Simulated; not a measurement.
Reactions of CH7BOSi, SMILES `C[SiH2]BO`.

Calculated with an electronic-structure code (gas phase, PBE0-D4/def2-TZVP geometries, no zero-point term in ΔE). CBS: MP2 limit from def2 TZ/QZ plus the TZ coupled-cluster correction, frozen cores. This one scheme is used for every species. Functionals use def2-TZVPP. Elements past krypton have def2 core potentials. For Br, Sn, Te outer-core shells are correlated without core-valence functions, which leaves a few kJ/mol of doubt a bond. Scalar relativity is left out up to krypton. Each species was taken in one conformer, which may not be the lowest.

| reaction | B2PLYP (kcal/mol) | HF/CBS(def2) (kcal/mol) | ωB97M-V (kcal/mol) | PBE0-D4 (kcal/mol) | CCSD(T)/CBS(def2) (kcal/mol) |
| --- | --- | --- | --- | --- | --- |
| `C[SiH2]BO` + `C[NH][SnH2][F]` → `CNBO` + `C[SiH2][SnH2][F]` | -41.9 | -42.2 | -42.4 | -43.4 | -40.6 |
| `C[SiH2]BO` + `BrCBr` → `OBCBr` + `C[SiH2]Br` | -49.2 | -53.7 | -50.3 | -48.4 | -49.8 |
| `C[SiH2]BO` + `NBO` → `CNBO` + `OB[SiH3]` | 17.0 | 15.7 | 17.7 | 17.3 | 17.8 |
| `C[SiH2]BO` + `BN[SiH](C)C` → `BN([SiH2]C)[SiH](C)C` + `BO` | -16.7 | -18.3 | -18.3 | -15.5 | -18.3 |
| `C[SiH2]BO` + `BNC` → `BN(C)[SiH2]C` + `BO` | -15.3 | -17.2 | -16.0 | -12.8 | -16.1 |
| `C[SiH2]BO` + `C[SiH2]BCl` → `C[SiH2]B(O)Cl` + `B[SiH2]C` | 1.2 | 0.0 | 0.8 | 1.0 | 1.1 |
| `C[SiH2]BO` + BH₃ → `B[SiH2]BO` + CH₄ | 0.1 | 3.4 | 0.8 | -2.1 | 0.2 |
| `C[SiH2]BO` + H₂Te → `OB[TeH]` + `C[SiH3]` | -18.7 | -18.3 | -17.8 | -17.7 | -18.7 |

Largest T1 diagnostic: 0.016, for `B[SiH2]BO`.

Wall-clock times of runs on species here (3 to 21 atoms): PBE0-D4/def2-TZVPP single point (23 runs), 0.25 to 9 s each on 2 to 4 threads, plus one NVIDIA H100 GPU for one of the runs; PBE0-D4/def2-TZVP vibrational analysis (20 runs), 1.5 s to 3.4 min each on 2 to 4 threads. They ran on various AMD EPYC, Arm Neoverse and Intel Xeon processors (where recorded). Some hosts and some GPUs were shared, and the program was a development build.
